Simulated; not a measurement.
`F[SiH](S)[O][GeH3]` + H–F → `F[SiH](F)S` + `[OH][GeH3]` at 500 K and 1 bar (ligand exchange at the Si–O bond).

Computed with an electronic-structure code on PBE0-D4/def2-TZVP structures; ΔE is electronic, products minus reactants. CBS: MP2 limit from def2 TZ/QZ plus the TZ coupled-cluster correction, frozen cores. This one scheme is used for every species. For Ge outer-core shells are correlated without core-valence functions, which leaves a few kJ/mol of doubt a bond. Scalar relativity is left out up to krypton. One conformer a species, not always the lowest.

```json
{"species": "`F[SiH](S)[O][GeH3]`", "CCSD(T)/CBS energy (Eh)": "-2941.10338", "H − E (kJ/mol)": "185.1", "S (J/(mol·K))": "480.5"}
{"species": "H–F", "CCSD(T)/CBS energy (Eh)": "-100.39570", "H − E (kJ/mol)": "39.4", "S (J/(mol·K))": "188.7"}
{"species": "`F[SiH](F)S`", "CCSD(T)/CBS energy (Eh)": "-887.80771", "H − E (kJ/mol)": "99.2", "S (J/(mol·K))": "360.5"}
{"species": "`[OH][GeH3]`", "CCSD(T)/CBS energy (Eh)": "-2153.69723", "H − E (kJ/mol)": "124.0", "S (J/(mol·K))": "309.0"}
```

H − E and S are ideal-gas, rigid-rotor, harmonic terms from PBE0-D4/def2-TZVP, for one conformer and one mirror image of each species. 1 Eh = 2625.50 kJ/mol, R = 8.31446 J/(mol·K).

Task: By hand: ΔE, ΔH, ΔS and ΔG.

Result: ΔE = (-887.80771) + (-2153.69723) − (-2941.10338) − (-100.39570) = -0.00586 Eh = -15.4 kJ/mol. Δ(H − E) = 99.2 + 124.0 − 185.1 − 39.4 = -1.3, so ΔH = -16.7 kJ/mol. ΔS = 360.5 + 309.0 − 480.5 − 188.7 = 0.3 J/(mol·K). ΔG = -16.7 − 500 × (0.3)/1000 = -16.8 kJ/mol.

Task: By hand: the equilibrium constant, and the temperature at which ΔG would vanish if ΔH and ΔS stayed fixed.

Result: log₁₀ K = −ΔG/(RT ln 10) = 1.8. ΔH and −TΔS have one sign here, so there is no such temperature. One of them is within its doubt of zero, so this could turn.

The number of gas molecules stays the same, so ΔS is small and ΔH decides. A doubt of 5 kJ/mol in ΔE shifts log₁₀ K by 0.5 here. Other conformers and mirror images would add mixing entropy, several J/(mol·K) or more a flexible species. Modes under 60 cm⁻¹, often nearly free rotors, make the harmonic entropy too high. These are equilibria of isolated gas molecules and say nothing of rates. Largest T1 diagnostic: 0.012 (customary marks: 0.02 for closed shells, 0.045 for open ones).

Wall times of runs on species here (2 to 10 atoms): PBE0-D4/def2-TZVP relaxation (4 runs), 0.76 to 85 s each; PBE0-D4/def2-TZVP vibrational analysis (4 runs), 1.2 s to 3.2 min each. They ran on 2 to 4 threads of Arm Neoverse V2 or Intel Xeon 6975P-C (where recorded). Some hosts were shared with other jobs. The program was a development build.
